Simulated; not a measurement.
Trial structure: [GeHO]+ (intended: SMILES [OH+]=[Ge]), all coordinates scaled by 0.88.

```xyz
3

O     -0.1904     0.0012    -0.0013
Ge     1.2423     0.0118     0.0104
H     -1.0519    -0.0130    -0.0091
```
Charge +1, spin multiplicity 1.

**Question.** Describe the outcome of relaxing it with Hartree-Fock/def2-TZVP, restricted.

**Answer.** After 6 energy evaluations the energy has fallen by 42.5 kcal/mol and the intended bonds are there. The end point (C∞v): minimum.

Final geometry:
Bond lengths (Å): O1–Ge2 1.645, O1–H3 0.946; angles (°): Ge2–O1–H3 179.5.

Bonds are judged by distance (1.2 times the sum of covalent radii, 1.32 for bridging hydrogen, 1.5 where pieces are held stiffly; atoms across a flat four-ring of two O, N, S or halogen bridges, and doubly bridged s-block atoms, are not joined).
